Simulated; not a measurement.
Reaction (ligand exchange at the Si–S bond): `CSS[SiH3]` + `[OH][Ga]([OH])[F]` → `[OH][Ga]([F])[O][SiH3]` + `CSS`

Program: an electronic-structure code. Geometries: PBE0-D4/def2-TZVP. ΔE: electronic, gas phase. CCSD(T)/CBS adds triple-zeta CCSD(T) − MP2 to the extrapolated MP2 energy (def2 sets, frozen cores). Functionals use def2-TZVPP. For Ga outer-core shells are correlated without core-valence functions, which leaves a few kJ/mol of doubt a bond. Scalar relativity is left out up to krypton. One conformer a species, not always the lowest.

```tsv
level	ΔE (kJ/mol)	difference from CCSD(T)/CBS
LDA (SPW92)	-25.0	13.9
PBE-D4	-23.0	15.9
revPBE-D4	-20.8	18.1
r2SCAN-D4	-36.5	2.4
B97M-V	-40.4	-1.5
PBE0-D4	-29.8	9.1
BHLYP-D4	-50.6	-11.7
revPBE	-27.7	11.2
r2SCAN0	-40.1	-1.2
CAM-B3LYP	-51.6	-12.7
CCSD(T)/def2-SVP	-41.8	-2.9
HF/def2-TZVPP	-68.2	-29.3
SCS-MP2/def2-TZVPP	-46.7	-7.8
CCSD/def2-TZVPP	-47.9	-9.0
HF/def2-QZVPP	-70.3	-31.4
MP2/def2-QZVPP	-37.5	1.4
CCSD(T)/CBS	-38.9	0
```

Problem. What do rigid-rotor, harmonic-oscillator terms from PBE0-D4/def2-TZVP frequencies (298.15 K, 1 bar) make of the CCSD(T)/CBS value? (An estimate is asked.)

Solution. The calculation gave: ΔZPE = -4.6 kJ/mol, ΔH = -43.0 kJ/mol, ΔS = 17 J/(mol·K), ΔG = -48.1 kJ/mol. Modes under 50 cm⁻¹ make the entropy rough.

Largest T1 diagnostic among the species: 0.014.

From PBE to PBE0 (25 % exact exchange), in def2-TZVPP and without D4, ΔE moves by −6.4 kJ/mol. In def2-TZVPP, CCSD(T) changes the Hartree–Fock value by +25.3 kJ/mol (the triples alone add +5.0 kJ/mol) and MP2 changes it by +29.1 kJ/mol. The D4 term adds +5.4 kJ/mol with B3LYP and +2.8 kJ/mol with PBE0; it sums over pairs of atoms, weighted by their polarisabilities, and B3LYP, whose exchange is more repulsive, gets the larger term.

B3LYP here is the variant with VWN-RPA as its local correlation; programs differ in this.

CCSD(T)/CBS has its own doubt, a few kJ/mol and more with outer-core shells, so smaller differences from it don't rank the levels.

Wall-clock times of runs on species here (6 to 10 atoms): revPBE-D4/def2-TZVPP single point (4 runs), 1.6 to 3.1 s each; PBE0-D4/def2-TZVPP single point (4 runs), 2.2 to 5.5 s each; r2SCAN-D4/def2-TZVPP single point (4 runs), 3.4 to 9 s each; B97M-V/def2-TZVPP single point (4 runs), 6 to 28 s each; PBE0-D4/def2-TZVP relaxation (4 runs), 13 s to 2.6 min each; PBE0-D4/def2-TZVP vibrational analysis (4 runs), 57 s to 3 min each. They ran on 2 to 4 threads of Intel Xeon Platinum 8488C (where recorded). Some hosts were shared, so the times are rough. The program was a development build.
